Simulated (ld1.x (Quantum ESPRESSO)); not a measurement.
An all-electron radial function and its pseudo partner (neptunium)

Columns: radius, all-electron u(r) and pseudo u(r) of the 6p shell (level -37.25 eV) of neptunium in the configuration [Xe] 4f14 5d10 5f4 6s2 6p6 6d1 7s0 7p0; PBE, scalar-relativistic, RRKJ scheme, ld1.x (Quantum ESPRESSO) 7.5.

```json
{"r (bohr)": "0.195", "all-electron": "0.1516", "pseudo": "0.0238"}
{"r (bohr)": "0.390", "all-electron": "-0.0266", "pseudo": "0.0951"}
{"r (bohr)": "0.585", "all-electron": "-0.4741", "pseudo": "0.2113"}
{"r (bohr)": "0.780", "all-electron": "-0.2136", "pseudo": "0.3633"}
{"r (bohr)": "0.975", "all-electron": "0.2621", "pseudo": "0.5319"}
{"r (bohr)": "1.170", "all-electron": "0.6335", "pseudo": "0.6898"}
{"r (bohr)": "1.365", "all-electron": "0.8340", "pseudo": "0.8074"}
{"r (bohr)": "1.560", "all-electron": "0.8949", "pseudo": "0.8631"}
{"r (bohr)": "1.755", "all-electron": "0.8647", "pseudo": "0.8512"}
{"r (bohr)": "1.950", "all-electron": "0.7846", "pseudo": "0.7838"}
{"r (bohr)": "2.145", "all-electron": "0.6831", "pseudo": "0.6844"}
{"r (bohr)": "2.340", "all-electron": "0.5779", "pseudo": "0.5780"}
{"r (bohr)": "2.535", "all-electron": "0.4787", "pseudo": "0.4787"}
{"r (bohr)": "2.730", "all-electron": "0.3903", "pseudo": "0.3903"}
{"r (bohr)": "2.925", "all-electron": "0.3145", "pseudo": "0.3145"}
{"r (bohr)": "3.120", "all-electron": "0.2510", "pseudo": "0.2510"}
{"r (bohr)": "3.315", "all-electron": "0.1987", "pseudo": "0.1987"}
{"r (bohr)": "3.510", "all-electron": "0.1563", "pseudo": "0.1563"}
{"r (bohr)": "3.705", "all-electron": "0.1223", "pseudo": "0.1223"}
{"r (bohr)": "3.900", "all-electron": "0.0953", "pseudo": "0.0953"}
{"r (bohr)": "4.095", "all-electron": "0.0739", "pseudo": "0.0739"}
{"r (bohr)": "4.290", "all-electron": "0.0570", "pseudo": "0.0570"}
{"r (bohr)": "4.485", "all-electron": "0.0439", "pseudo": "0.0439"}
{"r (bohr)": "4.680", "all-electron": "0.0337", "pseudo": "0.0337"}
{"r (bohr)": "4.875", "all-electron": "0.0258", "pseudo": "0.0258"}
{"r (bohr)": "5.070", "all-electron": "0.0197", "pseudo": "0.0197"}
```

Question: How many radial nodes do the two functions have?

Answer: The all-electron 6p function has n − l − 1 = 4 (the table is too coarse to show those close to the nucleus); the pseudo-wave has 0, since the states of the same l below it are removed with the core.

Question: At about which radius was the pseudo-wave matched?

Answer: 2.45 bohr, where the columns begin to agree (steps of 0.20 bohr).

Question: Is the pseudo-wave norm-conserving?

Answer: Yes: the RRKJ scheme keeps the norm inside the radius equal to the all-electron one, which fixes the energy derivative of the logarithmic derivative at the level.

The run behind this took 3.1 s of wall time on one thread (processor not recorded).
